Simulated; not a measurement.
Reaction (formal exchange of groups at the Si–S bond): `C[SiH2]SS` + `C#C[SiH](F)F` → `C[SiH2][SiH](F)F` + `C#CSS`

Isolated molecules relaxed with PBE0-D4/def2-TZVP; ΔE leaves out vibrations. CCSD(T)/CBS adds triple-zeta CCSD(T) − MP2 to the extrapolated MP2 energy (def2 sets, frozen cores). Functionals use def2-TZVPP. B3LYP here is the variant with VWN-RPA as its local correlation; programs differ in this. HSE06 is defined as in plane-wave codes. Each species was taken in one conformer, which may not be the lowest.

`C[SiH2]SS`:

Cartesian coordinates in Å:
```
C 0.450 0.107 -1.395
Si 0.791 0.063 0.434
S -0.718 1.095 1.567
S -2.341 -0.056 1.018
H 0.434 1.136 -1.760
H 1.224 -0.444 -1.935
H -0.515 -0.355 -1.612
H 0.873 -1.338 0.925
H 2.048 0.784 0.776
H -2.245 -0.991 1.982
```

`C#C[SiH](F)F`:

```xyz
7

C     0.588   -1.428   -1.225
C     0.225   -0.547   -0.488
Si   -0.299    0.731    0.678
F     0.498    2.064    0.379
F    -1.836    1.034    0.458
H     0.908   -2.204   -1.883
H    -0.083    0.350    2.080
```

`C[SiH2][SiH](F)F`:

Cartesian coordinates in Å:
```
C -1.061 1.240 0.579
Si -0.250 -0.441 0.744
Si 1.175 -0.857 -1.069
F 0.342 -0.771 -2.429
F 2.284 0.290 -1.146
H -1.649 1.294 -0.340
H -1.725 1.432 1.424
H -0.307 2.029 0.548
H -1.264 -1.531 0.781
H 0.563 -0.531 1.988
H 1.893 -2.155 -1.080
```

`C#CSS`:

Cartesian coordinates in Å:
```
C 0.780 1.620 -0.017
C 0.640 0.443 -0.234
S 0.559 -1.201 -0.550
S -1.438 -1.644 -0.349
H 0.896 2.661 0.172
H -1.437 -1.879 0.978
```

| level | ΔE (kcal/mol) | difference from CCSD(T)/CBS |
| --- | --- | --- |
| LDA (SPW92) | 28.5 | -8.5 |
| PBE-D4 | 28.9 | -8.1 |
| revPBE-D4 | 29.4 | -7.6 |
| BLYP-D4 | 31.0 | -6.0 |
| r2SCAN-D4 | 33.3 | -3.7 |
| PBE0-D4 | 31.8 | -5.2 |
| B3LYP-D4 | 33.1 | -3.9 |
| r2SCANh-D4 | 34.0 | -3.0 |
| r2SCAN0-D4 | 34.9 | -2.1 |
| HSE06-D4 | 31.8 | -5.2 |
| BHLYP-D4 | 36.3 | -0.7 |
| CAM-B3LYP-D4 | 34.2 | -2.8 |
| ωB97X-V | 34.2 | -2.8 |
| ωB97M-V | 36.4 | -0.6 |
| B2PLYP | 34.9 | -2.1 |
| PBE-QIDH | 35.4 | -1.6 |
| PBE | 28.5 | -8.5 |
| revPBE | 28.1 | -8.9 |
| BLYP | 30.0 | -7.0 |
| r2SCAN | 33.2 | -3.8 |
| PBE0 | 31.4 | -5.6 |
| B3LYP | 32.3 | -4.7 |
| r2SCANh | 33.9 | -3.1 |
| BHLYP | 35.6 | -1.4 |
| CAM-B3LYP | 33.8 | -3.2 |
| LC-ωPBE | 32.9 | -4.1 |
| RPA@PBE/def2-TZVPP | 35.6 | -1.4 |
| HF/def2-SVP | 39.1 | 2.1 |
| MP2/def2-SVP | 36.3 | -0.7 |
| CCSD/def2-SVP | 35.2 | -1.8 |
| CCSD(T)/def2-SVP | 34.5 | -2.5 |
| MP2/def2-TZVPP | 38.0 | 1.0 |
| SCS-MP2/def2-TZVPP | 37.7 | 0.7 |
| CCSD(T)/def2-TZVPP | 36.4 | -0.6 |
| HF/def2-QZVPP | 39.4 | 2.4 |
| MP2/def2-QZVPP | 38.4 | 1.4 |
| SCS-MP2/def2-QZVPP | 38.1 | 1.1 |
| HF/CBS(def2) | 39.4 | 2.4 |
| MP2/CBS(def2) | 38.6 | 1.6 |
| CCSD/CBS(def2) | 37.5 | 0.5 |
| CCSD(T)/CBS | 37.0 | 0 |

Largest T1 diagnostic among the species: 0.014.

The D4 term adds +0.8 kcal/mol with B3LYP and +0.4 kcal/mol with PBE0; it sums over pairs of atoms, weighted by their polarisabilities, and B3LYP, whose exchange is more repulsive, gets the larger term. In def2-TZVPP, CCSD(T) changes the Hartree–Fock value by −2.8 kcal/mol (the triples alone add −0.5 kcal/mol) and MP2 changes it by −1.2 kcal/mol.

CCSD(T)/CBS has its own doubt, a few kJ/mol and more with outer-core shells, so smaller differences from it don't rank the levels.

Wall-clock times of runs on species here (6 to 11 atoms): CCSD(T)/def2-SVP single point (4 runs), 1.9 to 4.7 s each on 2 to 4 threads; HSE06-D4/def2-TZVPP single point, 3.2 s on 2 threads; LC-wPBE/def2-TZVPP single point (2 runs), 3.6 to 4.6 s each on 2 threads; r2SCANh-D4/def2-TZVPP single point (4 runs), 2 to 9.5 s each on 2 to 4 threads; wB97M-V/def2-TZVPP single point (4 runs), 4.3 to 21 s each on 2 to 4 threads; PBE0-D4/def2-TZVP vibrational analysis (4 runs), 64 s to 3.6 min each on 2 to 4 threads. They ran on various AMD EPYC and Arm Neoverse processors (where recorded). Some hosts were shared, so the times are rough. The program was a development build.
